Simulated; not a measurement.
`[SbH2][TeH]` + `CC[SeH]` → `CC([SeH])[TeH]` + `[SbH3]`  (formal exchange of groups at a Te–Sb bond)

Isolated molecules relaxed with PBE0-D4/def2-TZVP; ΔE leaves out vibrations. CBS: MP2 limit from def2 TZ/QZ plus the TZ coupled-cluster correction, frozen cores. DFT in def2-TZVPP. def2 core potentials past Kr. For Sb, Se, Te outer-core shells are correlated without core-valence functions, which leaves a few kJ/mol of doubt a bond. Scalar relativity is left out up to krypton. One conformer a species, not always the lowest.

Problem. Is it downhill or uphill in electronic energy at CCSD(T)/CBS, and by how much? (An estimate is asked.)

Solution. The calculation gave: Uphill: ΔE = +1.19 eV.

Problem. What do these levels give: BLYP, r2SCAN, CAM-B3LYP, MP2/def2-TZVPP, MP2/def2-QZVPP, HF/CBS(def2)? (Best estimate.)

Solution. Computed: BLYP 1.32, r2SCAN 1.27, CAM-B3LYP 1.28, MP2/def2-TZVPP 1.10, MP2/def2-QZVPP 1.15, HF/CBS(def2) 1.47 eV.

Problem. What do rigid-rotor, harmonic-oscillator terms from PBE0-D4/def2-TZVP frequencies (298.15 K, 1 bar) make of the CCSD(T)/CBS value? (An estimate is asked.)

Solution. The calculation gave: ΔZPE = -0.13 eV, ΔH = +1.07 eV, ΔS = -19 J/(mol·K), ΔG = +1.13 eV.

Largest T1 diagnostic among the species: 0.014.

In def2-TZVPP, CCSD(T) changes the Hartree–Fock value by −0.36 eV (the triples alone add −0.05 eV) and MP2 changes it by −0.36 eV. From PBE to PBE0 (25 % exact exchange), in def2-TZVPP and without D4, ΔE moves by +0.05 eV.

Wall times of runs on species here (4 to 10 atoms): PBE0-D4/def2-TZVPP single point (4 runs), 0.35 to 8.5 s each; PBE0-D4/def2-TZVP relaxation (4 runs), 1.9 to 64 s each; MP2/def2-QZVPP single point (3 runs), 6 to 32 s each; PBE0-D4/def2-TZVP vibrational analysis (4 runs), 3.5 s to 4.3 min each. They ran on 2 to 4 threads of AMD EPYC 7R43 or Arm Neoverse V2 (where recorded). Some hosts were shared, and the program was a development build.
